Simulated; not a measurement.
Results of a calculation; reference values are marked as such.
Species: Sn4+. Configuration: [Ar] 3d10 4s2 4p5 4d10 5p1 (not the ground configuration). Level of theory: Dirac Kohn-Sham, PBE, spin-unpolarised, spherical densities, point nucleus; open shells fill j = l - 1/2 first (a radial shooting solver on a logarithmic mesh with Libxc functionals).

Normalised radial functions P(r) = r R(r) (large component), r in bohr:

r	4s1/2	4d3/2	5p3/2
0.003585	0.1583	0.0001	0.0031
0.004743	0.1925	0.0002	0.0051
0.006275	0.2288	0.0005	0.0086
0.008303	0.2632	0.0010	0.0142
0.01107	0.2893	0.0020	0.0232
0.01465	0.2945	0.0043	0.0368
0.01939	0.2651	0.0089	0.0565
0.02565	0.1849	0.0181	0.0833
0.03394	0.0435	0.0360	0.1160
0.04527	-0.1572	0.0701	0.1501
0.0599	-0.3607	0.1276	0.1706
0.07925	-0.4814	0.2176	0.1582
0.1049	-0.4057	0.3407	0.0917
0.1399	-0.0617	0.4791	-0.0371
0.1851	0.4193	0.5671	-0.1812
0.2448	0.7290	0.5207	-0.2555
0.324	0.5308	0.2641	-0.1685
0.4321	-0.2168	-0.2057	0.0879
0.5717	-1.0086	-0.7102	0.3426
0.7564	-1.3051	-1.0345	0.3760
1.001	-1.0025	-1.0341	0.0902
1.335	-0.4821	-0.7606	-0.3800
1.766	-0.1476	-0.4213	-0.7206
2.337	-0.0260	-0.1672	-0.7456
3.092	-0.0023	-0.0433	-0.4950
4.124	-0.0001	-0.0060	-0.1968
5.457	0.0000	-0.0004	-0.0435
7.22	0.0000	0.0000	-0.0045

4s1/2: eigenvalue -185.12 eV, 3 radial nodes at r = 0.0363, 0.145, 0.402 bohr, <r> = 0.812 bohr, 90 % of the charge inside 1.17 bohr. 4d3/2: eigenvalue -75.771 eV, 1 radial node at r = 0.385 bohr, <r> = 1.03 bohr, 90 % of the charge inside 1.58 bohr. 5p3/2 (empty): eigenvalue -38.606 eV, 3 radial nodes at r = 0.130, 0.396, 1.06 bohr, <r> = 2.28 bohr, 90 % of the charge inside 3.27 bohr.

Timing: the run behind this needed 0.19 s of wall time on one thread (processor not recorded).
